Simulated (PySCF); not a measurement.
F₃OSi, charge -1, singlet, at a GFN2-xTB geometry (a state made from the parent by changing its charge) (in this run its highest filled SCF level lies above zero, so its values depend strongly on the basis, on diffuse functions most of all); R2SCAN/STO-3G (PySCF).

Input for PySCF:
```python
from pyscf import gto, scf, dft

mol = gto.M(
    atom='''
O     1.686044   -0.182333    0.208831
Si    0.188454   -0.020380    0.023342
F    -0.417338    1.456037   -0.311941
F    -0.812544   -0.408734    1.250692
F    -0.561975   -0.853527   -1.160688
''',
    basis='sto-3g',
    charge=-1,
    spin=0,
    verbose=4,
)

mf = dft.RKS(mol)
mf.xc = 'r2scan'
mf.kernel()
```

Q: Predict the main parts of the log of this PySCF run.

A: 
```
PySCF version 2.14.0

[INPUT] verbose = 4
[INPUT] num. atoms = 5
[INPUT] num. electrons = 50
[INPUT] charge = -1
[INPUT] spin (= nelec alpha-beta = 2S) = 0
[INPUT] symmetry False subgroup None
[INPUT] Mole.unit = angstrom
[INPUT] Symbol           X                Y                Z      unit          X                Y                Z       unit  Magmom
[INPUT]  1 O      1.686044000000  -0.182333000000   0.208831000000 AA    3.186161393966  -0.344559433470   0.394633396319 Bohr   0.0
[INPUT]  2 Si     0.188454000000  -0.020380000000   0.023342000000 AA    0.356126447079  -0.038512618419   0.044109987200 Bohr   0.0
[INPUT]  3 F     -0.417338000000   1.456037000000  -0.311941000000 AA   -0.788654521374   2.751511157233  -0.589483057023 Bohr   0.0
[INPUT]  4 F     -0.812544000000  -0.408734000000   1.250692000000 AA   -1.535485624159  -0.772395317798   2.363465346185 Bohr   0.0
[INPUT]  5 F     -0.561975000000  -0.853527000000  -1.160688000000 AA   -1.061978838852  -1.612932269922  -2.193382436069 Bohr   0.0

nuclear repulsion = 255.961259153055
number of shells = 17
number of NR pGTOs = 87
number of NR cGTOs = 29
basis = sto-3g
ecp = {}

******** <class 'pyscf.dft.rks.RKS'> ********
method = RKS
initial guess = minao
damping factor = 0
level_shift factor = 0
DIIS = <class 'pyscf.scf.diis.CDIIS'>
diis_start_cycle = 1
diis_space = 8
diis_damp = 0
SCF conv_tol = 1e-09
SCF conv_tol_grad = None
SCF max_cycles = 50
direct_scf = True
direct_scf_tol = 1e-13
XC library pyscf.dft.libxc version 7.1.2
    S. Lehtola, C. Steigemann, M. J. T. Oliveira, and M. A. L. Marques,  SoftwareX 7, 1–5 (2018)
XC functionals = r2scan
    J. W. Furness, A. D. Kaplan, J. Ning, J. P. Perdew, and J. Sun,  J. Phys. Chem. Lett. 11, 8208–8215 (2020)
    J. W. Furness, A. D. Kaplan, J. Ning, J. P. Perdew, and J. Sun,  J. Phys. Chem. Lett. 11, 9248–9248 (2020)
    J. W. Furness, A. D. Kaplan, J. Ning, J. P. Perdew, and J. Sun,  J. Phys. Chem. Lett. 11, 8208–8215 (2020)
    J. W. Furness, A. D. Kaplan, J. Ning, J. P. Perdew, and J. Sun,  J. Phys. Chem. Lett. 11, 9248–9248 (2020)
radial grids:
    Treutler-Ahlrichs [JCP 102, 346 (1995); DOI:10.1063/1.469408] (M4) radial grids

becke partition: Becke, JCP 88, 2547 (1988); DOI:10.1063/1.454033
pruning grids: <function nwchem_prune>
grids dens level: 3
symmetrized grids: False
atomic radii adjust function: <function treutler_atomic_radii_adjust>
small_rho_cutoff = 0
Set gradient conv threshold to 3.16228e-05
Initial guess from minao.
tot grids = 76048
init E= -655.806082147102
  HOMO = -0.441965486638539  LUMO = 0.00596053588949397  gap/eV = 12.18869
cycle= 1 E= -654.961020571679  delta_E= 0.845  |g|= 0.856  |ddm|= 2.97
  HOMO = 0.397926364732161  LUMO = 0.568577776569796  gap/eV = 4.64366
cycle= 2 E= -653.395001109367  delta_E= 1.57  |g|= 2.71  |ddm|= 4.29
  HOMO = 0.246086124894659  LUMO = 0.555993553973599  gap/eV = 8.43301
cycle= 3 E= -655.206364361092  delta_E= -1.81  |g|= 0.421  |ddm|= 3.26
  HOMO = 0.283839037406223  LUMO = 0.561509621190708  gap/eV = 7.55580
cycle= 4 E= -655.261378299392  delta_E= -0.055  |g|= 0.165  |ddm|= 0.816
  HOMO = 0.257807378643766  LUMO = 0.553293158687096  gap/eV = 8.04058
cycle= 5 E= -655.270282994286  delta_E= -0.0089  |g|= 0.0112  |ddm|= 0.222
  HOMO = 0.255765589982992  LUMO = 0.552766056291303  gap/eV = 8.08179
cycle= 6 E= -655.270325898351  delta_E= -4.29e-05  |g|= 0.000176  |ddm|= 0.0172
  HOMO = 0.255766350096712  LUMO = 0.552735191849799  gap/eV = 8.08093
cycle= 7 E= -655.270325909956  delta_E= -1.16e-08  |g|= 4.41e-05  |ddm|= 0.000419
  HOMO = 0.255760462877857  LUMO = 0.552734282248294  gap/eV = 8.08107
cycle= 8 E= -655.270325910641  delta_E= -6.84e-10  |g|= 4.01e-06  |ddm|= 7.15e-05
  HOMO = 0.255760022078983  LUMO = 0.55273423229349  gap/eV = 8.08108
Extra cycle  E= -655.270325910636  delta_E= 4.43e-12  |g|= 5.05e-06  |ddm|= 1.67e-05
converged SCF energy = -655.270325910636
```
